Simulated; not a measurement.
Neutral francium, [Rn] 7s1. Calculated with a radial shooting solver on a logarithmic mesh with Libxc functionals: non-relativistic Kohn-Sham, exchange-only LDA, spin-polarised, spherical densities, point nucleus. Every spin shell is full or empty, so the densities are truly spherical. Functionals are evaluated on that one density, not self-consistently. Rank these exchange functionals by their error against the exact value of the orbitals, and give that value: LDA, PBE, PW91, PW86, WC, SOGGA, B86b, EV93, TPSS, revTPSS, MS2, Tao-Mo, TASK, MVS.

Answer. Exact: -394.155 hartree. From best to worst, with 100 (|E| - |E exact|)/|E exact| (equal figures are ties): PW91 +0.01, MVS +0.03, B86b -0.04, PBE -0.37, PW86 -0.45, TPSS -0.48, EV93 -0.58, WC -0.63, MS2 -0.70, Tao-Mo -0.87, revTPSS -0.93, SOGGA -1.78, TASK -1.79, LDA -3.70.

Run time: the run behind this took 0.43 s of wall time on one thread (processor not recorded).
